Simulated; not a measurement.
Problem. Isoelectronic series with 40 electrons, all held in the configuration [Kr] 4d2 5s2, which need not be the ground one along the series. Method: scalar-relativistic Kohn-Sham, LDA (Slater exchange, Perdew-Wang correlation), spin-unpolarised, spherical densities, finite nucleus; Fermi nuclear charge, rms radius of each element as measured or else 0.836 A^(1/3) + 0.57 fm; computed with a radial shooting solver on a logarithmic mesh with Libxc functionals. Total energies (hartree) and orbital eigenvalues (eV):

| ion | E (hartree) | 4d | 5s | 4p | 4s |
|---|---|---|---|---|---|
| Zr | -3594.55607 | -3.7350 | -4.5889 | -32.5055 | -54.5168 |
| Tc3+ | -4278.59894 | -42.6199 | -31.6924 | -84.3130 | -113.0722 |
| Pd6+ | -5029.34897 | -102.1625 | -72.2285 | -156.5284 | -192.7714 |
| In9+ | -5847.48960 | -179.3619 | -124.5320 | -246.4312 | -290.8759 |
| Te12+ | -6733.96219 | -273.2780 | -188.1115 | -353.2830 | -406.7456 |
| Cs15+ | -7689.8940 | -383.4721 | -262.7934 | -476.7965 | -540.2364 |
| Ce18+ | -8716.5536 | -509.7089 | -348.5463 | -616.8684 | -691.4174 |
| Pm21+ | -9815.3664 | -651.8568 | -445.4212 | -773.4913 | -860.4826 |
| Ho27+ | -12235.9505 | -983.6360 | -673.0096 | -1136.638 | -1253.473 |
| Yb30+ | -13561.4372 | -1173.226 | -804.0646 | -1343.377 | -1478.183 |
| Ta33+ | -14966.5729 | -1378.623 | -946.9186 | -1567.082 | -1722.346 |
| Os36+ | -16453.7100 | -1599.854 | -1101.834 | -1807.923 | -1986.528 |
| Au39+ | -18025.5710 | -1836.953 | -1269.116 | -2066.089 | -2271.381 |
| Pb42+ | -19685.0384 | -2089.969 | -1449.105 | -2341.789 | -2577.633 |
| At45+ | -21435.5199 | -2358.953 | -1642.198 | -2635.247 | -2906.128 |
| Ra48+ | -23280.2725 | -2643.968 | -1848.813 | -2946.712 | -3257.752 |
| Pa51+ | -25224.4415 | -2945.075 | -2069.508 | -3276.436 | -3633.709 |
| Pu54+ | -27271.1891 | -3262.354 | -2304.762 | -3624.710 | -4035.008 |
| Bk57+ | -29428.2718 | -3595.865 | -2555.376 | -3991.811 | -4463.400 |
| Fm60+ | -31699.4613 | -3945.705 | -2821.943 | -4378.074 | -4920.146 |

Estimate the row of Gd24+.

Solution. E (hartree) -10987.8892; 4d -809.8439; 5s -553.5245; 4p -946.7174; 4s -1047.713.

Cost: 21 timed runs behind this needed 0.13 to 0.15 s of wall time each (median 0.14 s), on one thread (processor not recorded).
